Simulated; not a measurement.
The numbers below are computed, except where a source is named.
All-electron atom: Ir4+ in [Kr] 4d10 4f14 5s1.5 5p6 5d5.5 (fractional occupations, a model configuration).

Level of theory: scalar-relativistic Kohn-Sham, PBE, spin-polarised, spherical densities, finite nucleus; open shells are filled with parallel spins first (spin-orbit coupling, left out, can overturn this in heavy ions); Fermi nuclear charge, rms radius 5.4032 fm (a radial shooting solver on a logarithmic mesh with Libxc functionals).

Energy parts (hartree):
| part | energy |
|---|---|
| total | -17818.8183 |
| kinetic | 19801.5199 |
| electron-nucleus | -44077.4873 |
| Hartree | 6801.7449 |
| exchange-correlation | -344.5958 |

Orbitals (lengths in bohr, moments of r in powers of bohr):
orbital  occ.  eigenvalue (hartree)   <1/r>       <r^4>
1s up       1             -2798.483   92.15   4.812e-07
1s down     1             -2798.480   92.15   4.812e-07
2s up       1             -491.0964   21.59  0.00007125
2s down     1             -491.0815   21.59  0.00007125
2p up       3             -427.0047   19.36  0.00005701
2p down     3             -426.9922   19.36  0.00005701
3s up       1             -116.2588   8.002    0.002592
3s down     1             -116.2522   8.002    0.002591
3p up       3             -97.50828   7.338    0.002822
3p down     3             -97.50109   7.338    0.002822
3d up       5             -76.83720   6.918    0.002173
3d down     5             -76.82600   6.918    0.002173
4s up       1             -26.23646   3.418     0.05918
4s down     1             -26.22052   3.417     0.05914
4p up       3             -20.08380   3.095     0.07900
4p down     3             -20.06830   3.095     0.07883
4d up       5             -12.51840   2.766      0.1119
4d down     5             -12.49974   2.768      0.1112
4f up       7              -4.10927   2.317      0.2594
4f down     7              -4.08003   2.326      0.2479
5s up       1              -5.41856   1.384       1.618
5s down   0.5              -5.30018   1.396       1.583
5p up       3              -3.80884   1.184       2.882
5p down     3              -3.66890   1.194       2.852
5d up       5              -1.94328  0.8817       9.499
5d down   0.5              -1.79420  0.8756       10.28
6s up       0              -1.59526  0.5773       43.47
6s down     0              -1.50223  0.5605       47.35
6p up       0              -1.21130  0.4834       85.66
6p down     0              -1.14014  0.4693       94.21

The highest occupied level is 5d down at -48.823 eV. The spin density at the nucleus is 604.9 e/bohr^3 (1s 1.7, 2s -2.4, 3s 0.5, 4s 3.4, 5s 601.6). Summed over all electrons, <r^2> = 33.40 bohr^2, which gives a Langevin (diamagnetic) susceptibility term of -26.5 x 10^-6 cm^3/mol. Spin moment in Bohr magnetons: 5. The electron density at the nucleus is 1.947e+06 e/bohr^3 (large components only). The density falls to 0.001 e/bohr^3 at r = 3.15 bohr.

Timing: the run behind this took 0.28 s of wall time on one thread of Arm Neoverse V2. The host was shared, so the time is rough.
